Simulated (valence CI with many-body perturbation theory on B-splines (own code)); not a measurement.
The numbers below are computed, except where a source is named.
# Ladder of approximations for Ra³⁸⁺

Level of theory: relativistic CI+MBPT: four valence electrons over a frozen Dirac-Fock core [Kr] 4d10, a basis of 8 s, 8 p, 9 d, 9 f, 6 g, 3 h, 2 i functions for each j, with the one-electron correlation potential Σ1, the two-electron term Σ2, the three-electron term Σ3, Breit, model QED; selected CI, second order for the rest (own B-spline code, finite nucleus).

No measured spectrum was set against this ion. As an estimate, large intervals hold to a few tenths of a per cent, small ones and those within an open d or f shell to about a per cent. Core correlation moves these levels by up to 7200 cm⁻¹, and in measured spectra 5 to 20 % of such shifts remained as error; rates that hang on mixing are uncertain with them. Only levels of the ground parity were solved; by the run's estimate the other parity begins above the list, which can be wrong where configurations are misplaced.

Each rung adds one term. CI alone is the Dirac-Coulomb CI over the frozen core; QED comes last and gives the full result, which names the levels. Energies are above (4f5/2^4) J=4 on the same rung, in cm⁻¹. A blank means that the level has no clear partner on that rung.

Levels are named by their leading jj configuration (3d3/2^4 stands for four electrons in 3d with j = 3/2), which in mixed levels can hold well under half, so a name can repeat and another be missing. Letters in brackets count levels of one name in rising energy.

```tsv
Level	CI alone	+ Σ1	+ Σ2	+ Σ3	+ Breit	Full
(4f5/2^4) J=2	44757	44758	41329	42094	43412	43384
(4f5/2^3 4f7/2) J=5 [a]	61876	62750	64698	64868	61548	61850
(4f5/2^3 4f7/2) J=4 [a]	91736	92544	92730	92922	90572	90828
(4f5/2^3 4f7/2) J=6 [a]	94711	95782	97572	97626	92237	92592
(4f5/2^3 4f7/2) J=1 [a]	96400	97292	96603	97496	96109	96395
(4f5/2^3 4f7/2) J=7	108068	109080	110109	110034	103778	104103
(4f5/2^3 4f7/2) J=3 [a]	109017	109940	109455	110082	107586	107876
(4f5/2^3 4f7/2) J=2 [a]	112497	113414	111730	112363	110423	110709
(4f5/2^3 4f7/2) J=8	116605	117576	118263	118326	111077	111382
(4f5/2^3 4f7/2) J=3 [b]	117048	117983	115928	116804	115000	115288
(4f5/2^3 4f7/2) J=2 [b]	123277	124299	123455	122996	120614	120933
(4f5/2^4) J=0	127153	127403	120973	121796	124031	124045
(4f5/2^3 4f7/2) J=5 [b]	139899	140998	139788	140158	136021	136354
(4f5/2^2 4f7/2^2) J=6 [a]	153274	154950	157966	157894	151444	152003
(4f5/2^3 4f7/2) J=4 [b]	158577	159892	157618	158922	155062	155462
(4f5/2^2 4f7/2^2) J=7 [a]	168494	170338	173272	173449	165060	165673
(4f5/2^2 4f7/2^2) J=8 [a]	179965	181844	184402	184771	175050	175669
(4f5/2^3 4f7/2) J=1 [b]	181228	182345	177330	178314	177642	177961
(4f5/2^3 4f7/2) J=4 [c]			183677	184690	180837	181268
(4f5/2^2 4f7/2^2) J=4 [a]			188091	188418	183405	183934
(4f5/2^2 4f7/2^2) J=2 [a]	187829	189636	190153	190893	186590	187165
(4f5/2^2 4f7/2^2) J=5 [a]	192700	194365	193636	194054	188669	189189
(4f5/2^2 4f7/2^2) J=3 [a]	190836	192676	193539	194251	189205	189798
(4f5/2^2 4f7/2^2) J=5 [b]	196073	197787	197473	197800	192290	192833
(4f5/2^2 4f7/2^2) J=2 [b]	194876	196598	196579	196590	192637	193183
(4f5/2^3 4f7/2) J=6 [b]	199557	200917	197959	198796	193528	193923
(4f5/2^2 4f7/2^2) J=1	198597	200463	201870	201917	197348	197946
(4f5/2^2 4f7/2^2) J=3 [b]	202129	203737	201468	202499	198676	199162
(4f5/2^2 4f7/2^2) J=9	211867	213757	214998	215548	204683	205286
(4f5/2^2 4f7/2^2) J=8 [b]	211549	213472	215775	215670	205616	206231
(4f5/2^2 4f7/2^2) J=4 [b]	212903	214751	215080	215485	209897	210481
```

Task: How does the ionisation energy move along the ladder, and which term matters most?

Result: CI alone 1647.7, + Σ1 1651.4, + Σ2 1661.8, + Σ3 1661.9, + Breit 1661.3, + QED 1661.5 eV. The largest step is Σ2, 10.4 eV. NIST lists 1680 ± 80 eV (theoretical).

The calculation behind this took 4 min on one thread of Intel Xeon Platinum 8488C (Sapphire Rapids). The host was shared, so the time is rough.
